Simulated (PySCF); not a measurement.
**Removing the step error of a finite difference**

System: CH₅FGe, singlet, geometry from GFN2-xTB. Level: PySCF with CAMB3LYP/6-31G, polarisability. Sums are taken with unrounded values, so a last digit can differ.

Second differences of the energy in a field along z gave a polarisability along z of 30.564 bohr³ at step 0.005 and 30.588 bohr³ at step 0.02 (atomic units).

Task: Extrapolate to zero step.

Result: The leading error of a symmetric difference goes as h², so A(h) = A0 + c h². Then c = (30.588 - (30.564))/(0.02² - 0.005²) = 63.0 (atomic units) and A0 = 30.564 - c × 0.005² = 30.562 bohr³. The analytic value from the same program and level is 30.562 bohr³: the smaller step missed it by 0.002, the extrapolation by 0.000.
